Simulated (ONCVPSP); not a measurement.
# Configuration tests for Sc (ONCV)

scandium (Sc), optimised norm-conserving Vanderbilt (ONCV), made with ONCVPSP 4.0.1 (LDA (Perdew-Wang 92), scalar-relativistic). Core [Ne] 3s2, reference 3p6 3d1 4s1 (charge +1). Waves: 4s: rc 2.65 bohr, ncon 3, nbas 6, qcut 2 1/bohr, 1 projector; 3p: rc 1.20 bohr, ncon 4, nbas 7, qcut 5.6 1/bohr, 3 projectors, debl 3.7 Ha; 3d: rc 2.80 bohr, ncon 4, nbas 9, qcut 5.2 1/bohr, 1 projector. Local part: polynomial inside 1.05 bohr (lpopt 4, dvloc0 0 Ha). Core correction: none.

Energies are relative to the spin-unpolarised reference configuration 3p6 3d1 4s1; without spin polarisation the order of configurations can differ from experiment. Not all tests gave a result: 1 of 4 tests not solved or not reliable.

| valence configuration | charge | ΔE all-electron (eV) | error AE − PS (meV) |
| --- | --- | --- | --- |
| 3p6 3d1 4s2 | 0 | -7.061 | +3.5 |
| 3p6 3d1 4s0 | +2 | 12.955 | +1.5 |
| 3p6 3d1.5 4s1.5 | 0 | -6.415 | +31 |

Levels in the configuration 3p6 3d1 4s0:

```json
{"level": "3p", "all-electron (eV)": "-48.971", "pseudo (eV)": "-48.920"}
{"level": "3d", "all-electron (eV)": "-18.129", "pseudo (eV)": "-18.102"}
```

Note: ghosts flagged at negative energy: s at -89.1 eV; no localised positive-energy state flagged. A true bound ghost makes a file unfit for plane-wave use.

The ONCVPSP run behind this needed 3.4 s on one thread (processor not recorded).
